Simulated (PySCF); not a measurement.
Correlation energy of Ti (titanium, neutral)

[Ar] 3d3 4s1, high-spin 5F determinant (an excited configuration). Calculation: PySCF 2.14, in def2-TZVPPD (6s6p4d2f1g, 67 functions); no relativity, point nucleus. Frozen: [Ar]; 4 electrons correlated.

```tsv
level	correlation energy (mhartree)
CCSD	-39.02
(T)	-0.91
CCSD(T)	-39.93
```

Diagnostics: T1 = 0.020, D1 = 0.0281, largest double amplitude 0.034.

Cost of the coupled-cluster step: about 3 core-seconds, for 4 correlated electrons.

Iterations:

```
CC2 = 0
CCSD nocc = (np.int64(4), np.int64(0)), nmo = (58, 58)
frozen orbitals [[0, 1, 2, 3, 4, 5, 6, 7, 8], [0, 1, 2, 3, 4, 5, 6, 7, 8]]
max_cycle = 100
direct = 0
conv_tol = 1e-08
conv_tol_normt = 1e-06
diis_space = 8
diis_start_cycle = 0
Init t2, MP2 energy = -0.0309087878102726
Init E_corr(UCCSD) = -0.0309087878108906
cycle = 1  E_corr(UCCSD) = -0.0365131940203761  dE = -0.00560440621  norm(t1,t2) = 0.0363639
cycle = 2  E_corr(UCCSD) = -0.0379645708060193  dE = -0.00145137679  norm(t1,t2) = 0.0176825
cycle = 3  E_corr(UCCSD) = -0.0390472240045062  dE = -0.0010826532  norm(t1,t2) = 0.0100059
cycle = 4  E_corr(UCCSD) = -0.0389615108258495  dE = 8.57131787e-05  norm(t1,t2) = 0.00244246
cycle = 5  E_corr(UCCSD) = -0.0390173049825322  dE = -5.57941567e-05  norm(t1,t2) = 0.0010745
cycle = 6  E_corr(UCCSD) = -0.0390209681897762  dE = -3.66320724e-06  norm(t1,t2) = 0.000374522
cycle = 7  E_corr(UCCSD) = -0.0390201571124395  dE = 8.11077337e-07  norm(t1,t2) = 0.000107619
cycle = 8  E_corr(UCCSD) = -0.0390210017413429  dE = -8.44628903e-07  norm(t1,t2) = 3.28677e-05
cycle = 9  E_corr(UCCSD) = -0.0390209033228985  dE = 9.84184444e-08  norm(t1,t2) = 1.17623e-05
cycle = 10  E_corr(UCCSD) = -0.0390208899369107  dE = 1.33859879e-08  norm(t1,t2) = 4.95128e-06
cycle = 11  E_corr(UCCSD) = -0.0390208282148212  dE = 6.17220895e-08  norm(t1,t2) = 2.60995e-06
cycle = 12  E_corr(UCCSD) = -0.0390208429176045  dE = -1.47027833e-08  norm(t1,t2) = 5.92935e-07
cycle = 13  E_corr(UCCSD) = -0.0390208468381262  dE = -3.92052171e-09  norm(t1,t2) = 2.12299e-07
UCCSD converged
E(UCCSD) = -848.4147671086832  E_corr = -0.03902084683812621
UCCSD(T) correction = -0.000909053426131963
```
